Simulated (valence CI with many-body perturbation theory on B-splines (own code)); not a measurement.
**Mt⁶⁰⁺: magnetic and hyperfine properties of the levels**

Calculated by configuration interaction combined with many-body perturbation theory (CI+MBPT): three valence electrons over a frozen Dirac-Fock core [Kr] 4d10, a basis of 8 s, 8 p, 9 d, 9 f, 6 g, 3 h, 2 i functions for each j, with the one-electron correlation potential Σ1, the two-electron term Σ2, the three-electron term Σ3, Breit, model QED; selected CI, second order for the rest (own B-spline code, finite nucleus).

The last digits are not significant, and no measured levels were compared; by estimate large intervals hold to a few tenths of a per cent, small ones and those within an open d or f shell to about a per cent. Core correlation moves these levels by up to 11000 cm⁻¹, and in measured spectra 5 to 20 % of such shifts remained as error; rates that hang on mixing are uncertain with them. Only levels of the ground parity were solved; by the run's estimate the other parity begins above the list, which can be wrong where configurations are misplaced. The start configuration was taken from a lighter ion of the sequence.

A/g_I is the dipole constant over the nuclear g factor μ/I (μ in nuclear magnetons, uniformly magnetised nucleus), B/Q the quadrupole constant per barn. Both hold the static response of the core; the bare values leave it out. Large factors of s and p1/2 electrons are usually good to 5 to 10 %; those of open d and f shells near neutrality can be off by tens of per cent, and small factors of p3/2, d and f electrons come from cancelling terms and can be off by a factor of two or in sign, in half-filled shells by more. B is blank for J = 1/2, where it vanishes, and for nearly pure S terms. Energies count from the lowest level.

Levels are named by their leading jj configuration (3d3/2^4 stands for four electrons in 3d with j = 3/2), which in mixed levels can hold well under half, so a name can repeat and another be missing. Letters in brackets count levels of one name in rising energy.

```csv
Level,E (cm⁻¹),g,A/g_I (MHz),A/g_I bare,B/Q (MHz/b),B/Q bare
(4f5/2^3) J=9/2,0,0.820,26600,26200,2190,2000
(4f5/2^3) J=3/2,78511,0.813,26700,26300,-1150,-1040
(4f5/2^3) J=5/2,130280,0.813,26700,26300,1400,1290
(4f5/2^2 4f7/2) J=11/2 [a],292440,0.975,19800,20200,8820,7760
(4f5/2^2 4f7/2) J=9/2 [a],331580,0.985,19800,20400,-8320,-7560
(4f5/2^2 4f7/2) J=13/2,361570,0.988,19600,20200,31700,28400
(4f5/2^2 4f7/2) J=5/2 [a],363050,0.999,18500,19000,-17800,-16100
(4f5/2^2 4f7/2) J=3/2 [a],366130,1.234,9140,11000,-10700,-9910
(4f5/2^2 4f7/2) J=7/2 [a],366440,0.979,20000,20500,-20500,-18500
(4f5/2^2 4f7/2) J=15/2,396780,1.002,19300,20000,53800,48100
(4f5/2^2 4f7/2) J=7/2 [b],404230,1.062,15600,16400,8580,7450
(4f5/2^2 4f7/2) J=5/2 [b],424600,1.072,16000,17000,20600,18700
(4f5/2^2 4f7/2) J=1/2,425050,0.213,57100,54500,,
(4f5/2^2 4f7/2) J=3/2 [b],425900,1.031,18200,19100,6770,6250
(4f5/2^2 4f7/2) J=11/2 [b],427940,1.026,17800,18500,20800,18300
(4f5/2^2 4f7/2) J=9/2 [b],460550,1.048,16800,17600,24000,21300
(4f5/2^2 4f7/2) J=7/2 [c],582720,1.181,11600,13200,50300,45000
(4f5/2 4f7/2^2) J=13/2 [a],614450,1.055,15800,16600,18800,16700
(4f5/2 4f7/2^2) J=9/2 [a],656450,1.065,16200,17100,-13200,-11700
(4f5/2 4f7/2^2) J=15/2,666860,1.071,15700,16600,37000,32900
(4f5/2 4f7/2^2) J=11/2 [a],668190,1.096,14100,15000,2820,2140
(4f5/2 4f7/2^2) J=7/2 [a],670990,1.070,15200,16100,-19900,-17900
(4f5/2 4f7/2^2) J=3/2 [a],682320,1.292,4630,6370,-3630,-3100
(4f5/2 4f7/2^2) J=5/2 [a],706240,1.163,11400,12800,-21900,-19700
(4f5/2 4f7/2^2) J=9/2 [b],706910,1.110,13100,14000,12800,11300
(4f5/2 4f7/2^2) J=1/2,726120,0.429,45000,43000,,
(4f5/2 4f7/2^2) J=11/2 [b],727400,1.073,16000,17000,6750,5990
(4f5/2 4f7/2^2) J=13/2 [b],731500,1.044,17000,17800,26300,23700
(4f5/2 4f7/2^2) J=17/2,740280,1.049,16500,17300,69400,62200
(4f5/2 4f7/2^2) J=3/2 [b],749040,0.995,19100,19600,17700,15700
(4f5/2 4f7/2^2) J=5/2 [b],762320,0.963,21300,21900,-1610,-1220
(4f5/2 4f7/2^2) J=7/2 [b],779210,1.205,7450,8580,45800,41000
(4f5/2 4f7/2^2) J=9/2 [c],809150,1.054,17000,18000,12300,11200
(4f5/2 4f7/2^2) J=7/2 [c],838290,1.034,18500,19400,13800,12500
(4f5/2 4f7/2^2) J=5/2 [c],931230,0.954,22500,23200,44200,39600
(4f7/2^3) J=15/2,956220,1.105,13200,14100,29400,26100
(4f7/2^3) J=9/2,993460,1.121,12900,13900,-14400,-12800
(4f7/2^3) J=11/2,1020500,1.122,12800,13900,5160,4620
(4f7/2^3) J=3/2,1026200,1.109,13000,14000,-21200,-18800
(4f7/2^3) J=5/2,1112300,1.049,14900,15400,36600,32600
```

Run time: the run behind this took 3.3 min of wall time on one thread of Intel Xeon Platinum 8259CL (Skylake/Cascade Lake). The host was shared with other jobs.
